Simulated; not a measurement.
Gas-phase electronic energies from the program, PBE0-D4/def2-TZVP geometries. CCSD(T)/CBS adds triple-zeta CCSD(T) − MP2 to the extrapolated MP2 energy (def2 sets, frozen cores). This one scheme is used for every species. Functionals use def2-TZVPP. B3LYP here is the variant with VWN-RPA as its local correlation; programs differ in this. For Se outer-core shells are correlated without core-valence functions, which leaves a few kJ/mol of doubt a bond. Scalar relativity is left out up to krypton. One conformer a species, not always the lowest.

Reaction (substitution at a C–Al bond): `C=[C](C)[AlH][CH3]` + H₂Se → `C=C(C)[SeH]` + `[CH3][AlH2]`

| level | ΔE (kJ/mol) | difference from CCSD(T)/CBS |
| --- | --- | --- |
| PBE-D4 | 36.6 | -2.8 |
| r2SCAN-D4 | 39.3 | -0.1 |
| ωB97X-V | 39.2 | -0.2 |
| r2SCAN | 38.8 | -0.6 |
| B3LYP | 40.4 | 1.0 |
| HF/def2-TZVPP | 43.4 | 4.0 |
| MP2/def2-TZVPP | 33.9 | -5.5 |
| CCSD(T)/def2-TZVPP | 38.5 | -0.9 |
| MP2/CBS(def2) | 34.8 | -4.6 |
| CCSD/CBS(def2) | 40.6 | 1.2 |
| CCSD(T)/CBS | 39.4 | 0 |

Largest T1 diagnostic among the species: 0.010.

In def2-TZVPP, CCSD(T) changes the Hartree–Fock value by −4.9 kJ/mol (the triples alone add −1.2 kJ/mol) and MP2 changes it by −9.5 kJ/mol.

CCSD(T)/CBS has its own doubt, a few kJ/mol and more with outer-core shells, so smaller differences from it don't rank the levels.

Wall-clock times of runs on species here (3 to 14 atoms): PBE-D4/def2-TZVPP single point (4 runs), 0.8 to 2.9 s each; r2SCAN-D4/def2-TZVPP single point (4 runs), 1.3 to 4.7 s each; PBE0-D4/def2-TZVP relaxation (4 runs), 3.7 to 35 s each; CCSD(T)/def2-TZVPP single point (4 runs), 1.4 s to 2.8 min each. They ran on 2 to 4 threads of AMD EPYC 7R13 or Arm Neoverse V2 (where recorded). Some hosts were shared, and the program was a development build.
